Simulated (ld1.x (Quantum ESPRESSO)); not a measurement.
Building the PAW potential for Co (Z = 27) (revPBE, non-relativistic).

ld1.x (Quantum ESPRESSO) 7.5 input, shortened:

```
&input
   title='Co', zed=27., rel=0, dft='REVPBE', iswitch=3,
   config='[Ar] 3d7 4s1.5 4p0.5'
 /
 &inputp
   pseudotype=3, lpaw=.true., tm=.true., lloc=-1, rcloc=0.80,
   nlcc=.true., new_core_ps=.true., rcore=0.55,
   which_augfun='BESSEL', rmatch_augfun=0.85
 /
6
4S  1  0   1.50   0.00  1.35  1.75  0.0
4S  1  0   0.00   1.40  1.35  1.75  0.0
4P  2  1   0.50   0.00  2.70  3.10  0.0
4P  2  1   0.00   3.90  2.70  3.10  0.0
3D  3  2   7.00   0.00  0.90  1.00  0.0
3D  3  2   0.00   1.50  0.90  1.00  0.0
 &test
   configts(1)='3d7 4s1.5 4p0.5'
 /
```

All-electron outer shells of the reference configuration (revPBE, non-relativistic, ld1.x):

```tsv
shell	level (eV)	outermost node (bohr)	outermost maximum (bohr)
3p	-66.06	0.29	0.68
3d	-9.39	–	0.66
4s	-5.89	0.97	2.35
4p	-1.70	1.05	3.17
```

**Question.** Does this generation succeed?

**Answer.** No. ld1.x (Quantum ESPRESSO) 7.5 stopped with "run_pseudo: Errors in PS-KS equation": the pseudo-atom solver did not find the valence states with the expected number of nodes, which is the usual sign of a ghost state. Before that it printed "Warning: n=1, l=0 expected 0 nodes, found 1".

The run behind this lasted 1.1 s of wall time on one thread (processor not recorded).
